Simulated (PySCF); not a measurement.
Species: C3H10BFS.
SMILES with atom numbers: `[BH3-:1][S@+:2]([CH3:3])[CH2:4][CH2:5][F:6]`

Computed with PySCF 2.14.0, delta-SCF UKS SCAN, pcX-2 on the ionised atom, pcseg-1 elsewhere, spin-free X2C. Each binding energy is the total energy of the core-ionised species, with the hole localised on one atom, minus that of the ground state; both are solved self-consistently, so orbital relaxation is included.

Some binding energies are withheld.

| atom(s) | bonded to | level | binding energy (eV) |
| --- | --- | --- | --- |
| B1 | S and 3 H | B 1s | 193.90 |
| C3 | S and 3 H | C 1s | ? |
| C4 | S, C and 2 H | C 1s | ? |
| C5 | F, C and 2 H | C 1s | ? |
| F6 | C | F 1s | 692.78 |
| S2 | 2 C and B | S 1s | 2478.76 |

(1) What is the C 1s binding energy of C3?

(2) What is the C 1s binding energy of C5?

(3) Fill in C 1s for C4.

## Answers

(1) 291.99 eV (S-methyl carbon).

(2) 293.49 eV (sp3 C–F carbon).

(3) 291.97 eV (sp3 carbon bound to sulfur).

The listed C 1s values span 1.52 eV, from C4 (bonded to S, C and 2 H) to C5 (bonded to F, C and 2 H). The widest gap between neighbouring values is 1.50 eV, between 291.99 and 293.49 eV. The values 291.97 and 291.99 eV lie too close for their order to be trusted.

Problem. Which effective nuclear charge Zeff reproduces each element's mean 1s value in the hydrogen-like formula E = 13.606 eV × Zeff²?

Solution. B (Z = 5): mean 193.9 eV, Zeff = 3.78, Z − Zeff = 1.22; C (Z = 6): mean 292.5 eV, Zeff = 4.64, Z − Zeff = 1.36; F (Z = 9): mean 692.8 eV, Zeff = 7.14, Z − Zeff = 1.86; S (Z = 16): mean 2478.8 eV, Zeff = 13.50, Z − Zeff = 2.50. Means run over the listed sites, weighted by atom count.

Not every level is listed. One conformer (not necessarily the lowest) at the PBE0-D3(BJ)/def2-SVP geometry, without solvent, vibrations or thermal averaging.

Shape of the structure used: `[BH3-:1][S@+:2]([CH3:3])[CH2:4][CH2:5][F:6]`: B1–S2–C4–C5 39°, S2–C4–C5–F6 178°.

Timing: the PySCF run behind this (16 atoms in its input) took 79 s of wall time on one thread (processor not recorded).
